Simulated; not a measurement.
Isolated molecules relaxed with PBE0-D4/def2-TZVP; ΔE leaves out vibrations. CCSD(T)/CBS adds triple-zeta CCSD(T) − MP2 to the extrapolated MP2 energy (def2 sets, frozen cores). This one scheme is used for every species. DFT in def2-TZVPP. B3LYP here is the variant with VWN-RPA as its local correlation; programs differ in this. HSE06 is defined as in plane-wave codes. Each species was taken in one conformer, which may not be the lowest.

Reaction (ligand exchange at the Si–C bond): `C#C[SiH2]C(=O)O` + H–F → `C#C[SiH2]F` + `O=CO`

| level | ΔE (kJ/mol) | difference from CCSD(T)/CBS |
| --- | --- | --- |
| LDA (SPW92) | -133.7 | 12.9 |
| revPBE-D4 | -129.7 | 16.9 |
| r2SCAN-D4 | -149.5 | -2.9 |
| B97M-V | -158.6 | -12.0 |
| PBE0-D4 | -140.5 | 6.1 |
| B3LYP-D4 | -149.2 | -2.6 |
| r2SCANh-D4 | -150.6 | -4.0 |
| r2SCAN0-D4 | -152.1 | -5.5 |
| BHLYP-D4 | -159.3 | -12.7 |
| CAM-B3LYP-D4 | -155.5 | -8.9 |
| ωB97X-V | -150.7 | -4.1 |
| ωB97M-V | -150.2 | -3.6 |
| B2PLYP | -156.2 | -9.6 |
| PBE-QIDH | -149.8 | -3.2 |
| PBE | -138.9 | 7.7 |
| revPBE | -140.5 | 6.1 |
| BLYP | -153.7 | -7.1 |
| r2SCAN | -151.1 | -4.5 |
| PBE0 | -145.3 | 1.3 |
| B3LYP | -157.6 | -11.0 |
| r2SCANh | -152.3 | -5.7 |
| HSE06 | -144.8 | 1.8 |
| BHLYP | -166.5 | -19.9 |
| CAM-B3LYP | -160.5 | -13.9 |
| LC-ωPBE | -150.4 | -3.8 |
| HF/def2-SVP | -168.5 | -21.9 |
| MP2/def2-SVP | -149.9 | -3.3 |
| CCSD/def2-SVP | -151.1 | -4.5 |
| CCSD(T)/def2-SVP | -147.2 | -0.6 |
| HF/def2-TZVPP | -180.1 | -33.5 |
| MP2/def2-TZVPP | -150.0 | -3.4 |
| SCS-MP2/def2-TZVPP | -156.0 | -9.4 |
| CCSD/def2-TZVPP | -154.2 | -7.6 |
| CCSD(T)/def2-TZVPP | -149.0 | -2.4 |
| HF/def2-QZVPP | -181.9 | -35.3 |
| MP2/def2-QZVPP | -149.2 | -2.6 |
| SCS-MP2/def2-QZVPP | -155.3 | -8.7 |
| HF/CBS(def2) | -182.1 | -35.5 |
| MP2/CBS(def2) | -147.6 | -1.0 |
| CCSD/CBS(def2) | -151.9 | -5.3 |
| CCSD(T)/CBS | -146.6 | 0 |

Largest T1 diagnostic among the species: 0.016.

From PBE to PBE0 (25 % exact exchange), in def2-TZVPP and without D4, ΔE moves by −6.4 kJ/mol. Leaving LDA and LC-ωPBE aside and taking each functional with its dispersion term where it has one, the values spread over 29.6 kJ/mol, from BHLYP-D4 to revPBE-D4. LDA lies +5.3 kJ/mol from PBE without D4. The D4 term adds +8.4 kJ/mol with B3LYP and +4.8 kJ/mol with PBE0; it sums over pairs of atoms, weighted by their polarisabilities, and B3LYP, whose exchange is more repulsive, gets the larger term.

CCSD(T)/CBS has its own doubt, a few kJ/mol and more with outer-core shells, so smaller differences from it don't rank the levels.

Wall-clock times of runs on species here (2 to 10 atoms): revPBE-D4/def2-TZVPP single point (4 runs), 0.15 to 2.4 s each on 2 to 4 threads; PBE0-D4/def2-TZVPP single point (4 runs), 0.15 to 3.1 s each on 2 to 4 threads; r2SCANh-D4/def2-TZVPP single point (4 runs), 0.45 to 4.7 s each on 2 to 4 threads; wB97X-V/def2-TZVPP single point (4 runs), 0.4 to 9.6 s each on 2 to 4 threads; CCSD(T)/def2-QZVPP single point (3 runs), 0.75 s to 8 min each on 2 threads, plus one NVIDIA H100 GPU for one of the runs; PBE0-D4/def2-TZVP vibrational analysis (4 runs), 1.2 s to 4.4 min each on 2 to 4 threads. They ran on AMD EPYC or virtual AMD Turin (where recorded). Some hosts and some GPUs were shared with other jobs. The program was a development build.
